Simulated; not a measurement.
CH8OSi3 (`[SiH3][SiH]1OC[SiH2]1`), relaxed with RKS PBE0-D4/def2-TZVP in the Gaussian-basis code of the program from a PBE-D4/def2-SVP geometry. The force threshold is 0.005 eV/Å; the program also tests the step.

Charge 0, multiplicity 1.

Start:

```xyz
13

Si    0.323    1.916    1.498
Si    0.829    0.399   -0.230
O    -0.357    0.416   -1.479
C    -0.959   -0.904   -1.478
Si    0.048   -1.808   -0.073
H     1.351    1.782    2.594
H    -1.035    1.607    2.072
H     0.328    3.339    1.005
H     2.218    0.663   -0.763
H    -0.848   -1.376   -2.481
H    -2.050   -0.833   -1.264
H     0.907   -2.958   -0.529
H    -0.756   -2.242    1.125
```

```json
{"step": "1", "energy (eV)": "-26835.8228", "largest force (eV/Å)": "0.722", "largest move (Å)": "0.000"}
{"step": "2", "energy (eV)": "-26835.8748", "largest force (eV/Å)": "0.493", "largest move (Å)": "0.035"}
{"step": "3", "energy (eV)": "-26835.8850", "largest force (eV/Å)": "0.118", "largest move (Å)": "0.030"}
{"step": "4", "energy (eV)": "-26835.8863", "largest force (eV/Å)": "0.039", "largest move (Å)": "0.017"}
{"step": "5", "energy (eV)": "-26835.8865", "largest force (eV/Å)": "0.009", "largest move (Å)": "0.012"}
{"step": "6", "energy (eV)": "-26835.8866", "largest force (eV/Å)": "0.011", "largest move (Å)": "0.020"}
{"step": "7", "energy (eV)": "-26835.8867", "largest force (eV/Å)": "0.009", "largest move (Å)": "0.014"}
{"step": "8", "energy (eV)": "-26835.8867", "largest force (eV/Å)": "0.008", "largest move (Å)": "0.017"}
{"step": "9", "energy (eV)": "-26835.8867", "largest force (eV/Å)": "0.006", "largest move (Å)": "0.006"}
{"step": "10", "energy (eV)": "-26835.8867", "largest force (eV/Å)": "0.005", "largest move (Å)": "0.003"}
```

End:

```xyz
13

Si    0.331    1.926    1.500
Si    0.777    0.398   -0.219
O    -0.392    0.406   -1.425
C    -0.947   -0.926   -1.477
Si    0.044   -1.804   -0.076
H     1.364    1.764    2.561
H    -1.007    1.654    2.092
H     0.364    3.331    1.013
H     2.142    0.663   -0.765
H    -0.782   -1.352   -2.471
H    -2.026   -0.881   -1.303
H     0.903   -2.936   -0.516
H    -0.771   -2.243    1.088
```

Hardware: 4 threads of a server CPU on a shared host. Wall time 30 s, peak host memory 0.74 GiB.

Hardware for the timed runs behind this: 4 threads of Arm Neoverse V1 (where recorded). Some machines were shared, and the program was a development build.
